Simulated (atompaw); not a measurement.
# Before and after: PAW (atompaw) potential for Np

atompaw 4.2.0.5 input, output lines left out:

```
Np 93
GGA-PBE scalarrelativistic loggrid 2001 logderivrange -6 5 276
7 7 6 5 0 0
7 0 1.75
7 1 0.25
6 2 1
5 3 4
0 0 0
c
c
c
c
c
v
v
c
c
c
c
v
v
c
c
c
v
c
v
3
3.00 2.55 2.20 2.10
n
n
y
1.15
n
y
0.05
n
bloechl sinc
4 1 troulliermartins
```

All-electron outer shells of the reference configuration (PBE, scalar-relativistic, ld1.x):

```tsv
shell	level (eV)	outermost node (bohr)	outermost maximum (bohr)
5p	-217.73	0.40	0.69
5d	-105.03	0.42	0.78
6s	-50.34	0.76	1.32
6p	-24.37	0.87	1.58
5f	-4.64	0.43	1.02
7s	-4.54	1.71	3.42
6d	-2.56	1.05	2.35
7p	-1.32	2.17	4.92
```

Change: reference 5f4 6s2 6p6 6d1 7s1 7p1.

Cutoffs: the cutoffs (Ry, on a coarse ladder) from which the occupation-weighted sum of valence levels, in a spherical-Bessel basis at the reference potential, stays within 10 and 1 mRy of its value at 400 Ry; they do not see the model core or the augmentation charge, which bear on the density cutoff.

**Question.** What does the change do?

**Answer.** The potential gets neither clearly harder nor softer (55 Ry and 70 Ry → 55 Ry and 70 Ry); both files keep a bound ghost (s); the range in which the f phases agree widens (upper end 1.7 → 4.9).

| quantity | base | changed |
| --- | --- | --- |
| cutoff, loose | 55 Ry | 55 Ry |
| cutoff, tight | 70 Ry | 70 Ry |
| bound ghosts | s | s |
| s: phases at 3.02 bohr within 0.05 rad from the reference energy up to (Ry; the scan ends near 5) | 0.1 | 0.1 |
| p: phases at 3.02 bohr within 0.05 rad from the reference energy up to (Ry; the scan ends near 5) | 0.8 | 0.7 |
| d: phases at 3.02 bohr within 0.05 rad from the reference energy up to (Ry; the scan ends near 5) | 2.9 | 2.8 |
| f: phases at 3.02 bohr within 0.05 rad from the reference energy up to (Ry; the scan ends near 5) | 1.7 | 4.9 |
| lowest overlap eigenvalue by channel | s 0.09, p 0.22, d 0.37, f 1.00 | s 0.09, p 0.21, d 0.37, f 1.00 |

 A true bound ghost makes a file unfit for plane-wave use even where its test errors are small: the radial tests pick states by their node count and pass the ghost by. The cutoffs see the waves, projectors and local potential, not the compensation charge or the core.

The phases are scanned on a grid, which can step over a narrow ghost, so a range of agreement may be shorter than given.

Run times: of two timed runs behind this, the shorter needed 15 s of wall time and the longer 16 s, on one thread (processor not recorded).
